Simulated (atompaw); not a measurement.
## Ce (Z = 58) PAW (atompaw): all-electron and pseudo phase curves

```json
{
  "Element": "cerium (Ce)",
  "Generator": "atompaw 4.2.0.5",
  "Type": "PAW",
  "Functional": "PBE",
  "Relativity": "scalar-relativistic",
  "Frozen core": "[Kr] 4d10",
  "Valence charge": "12",
  "Reference configuration": "4f1 5s2 5p6 5d2 6s1 6p0",
  "Partial waves": "5s (bound): rc 2.60 bohr; 6s (bound): rc 2.20 bohr; 5p (bound): rc 2.55 bohr; 6p (bound, empty): rc 2.90 bohr; 5d (bound): rc 3.00 bohr; 5d channel at 4.55 Ry: rc 3.00 bohr; 4f (bound): rc 1.95 bohr; 4f channel at 0.05 Ry: rc 1.95 bohr",
  "Local potential": "bessel scheme, radius 2.90 bohr",
  "Core correction": "smooth core density matched at 2.20 bohr",
  "Augmentation charge": "besselshape compensation charge, radius 2.85 bohr; PAW radius 3.00 bohr; waves and projectors: custom rrkj gramschmidtortho"
}
```

The phase is arctan(r·u′/u) with u = r·R(r), unwrapped; energies in Ry, scanned from -5 to 5 Ry. A pole is an energy at which the radial function vanishes at the test radius. The pseudo phase is shifted by a multiple of π to meet the all-electron one at the reference energy, and phase errors are pseudo minus all-electron; the curves can meet again beyond the range given. Levels narrower than the energy grid can be missing from the lists of poles.

**Question.** For each channel, where are the poles, and over which energies does the pseudopotential scatter like the atom?

**Answer.**

```json
{"channel": "s", "radius (bohr)": "3.01", "reference energy (Ry)": "-0.23", "poles, all-electron": "-2.78, 2.86", "poles, pseudo": "-2.78, 2.76", "unbroken range about the reference energy with phases within 0.05 rad": "below 4.5", "phase error 1 Ry above the reference energy (rad)": "-0.004"}
{"channel": "p", "radius (bohr)": "3.01", "reference energy (Ry)": "-0.08", "poles, all-electron": "-1.38, 4.08", "poles, pseudo": "-1.38, 3.53", "unbroken range about the reference energy with phases within 0.05 rad": "below 1.2", "phase error 1 Ry above the reference energy (rad)": "-0.017"}
{"channel": "d", "radius (bohr)": "3.01", "reference energy (Ry)": "-0.16", "poles, all-electron": "0.69", "poles, pseudo": "0.73", "unbroken range about the reference energy with phases within 0.05 rad": "below 2.3", "phase error 1 Ry above the reference energy (rad)": "+0.013"}
{"channel": "f", "radius (bohr)": "3.01", "reference energy (Ry)": "-0.28", "poles, all-electron": "-0.22, 3.29", "poles, pseudo": "-0.22, 3.63", "unbroken range about the reference energy with phases within 0.05 rad": "below 1.4", "phase error 1 Ry above the reference energy (rad)": "+0.002"}
```

Phases in the f channel:

```tsv
E (Ry)	all-electron	pseudo
-5.00	1.429	1.430
-4.52	1.423	1.423
-4.04	1.415	1.415
-3.56	1.406	1.407
-3.08	1.396	1.396
-2.60	1.383	1.383
-2.12	1.366	1.366
-1.64	1.344	1.344
-1.16	1.310	1.310
-0.68	1.239	1.239
-0.20	-1.645	-1.645
0.28	-1.916	-1.916
0.76	-2.110	-2.108
1.24	-2.667	-2.642
1.72	-3.939	-3.877
2.20	-4.434	-4.396
2.68	-4.603	-4.570
3.16	-4.693	-4.657
3.64	-4.758	-4.714
4.12	-4.822	-4.758
4.60	-4.902	-4.798
```

The atompaw run behind this took 14 s (wall time) on one thread (processor not recorded).
